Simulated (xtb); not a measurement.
xtb input:

```bash
xtb mol.xyz --gfn 2 --ohess tight --chrg -1 --uhf 1
```
mol.xyz:
```
3

Ba     0.01302031     0.03703384     0.01248394
F     -0.26517381     1.55693270    -1.39017491
F      0.30331191    -1.54401585     1.36530639
```

Q: Which total energy does the run end on?

A: -10.30013 Eh (GFN2-xTB).
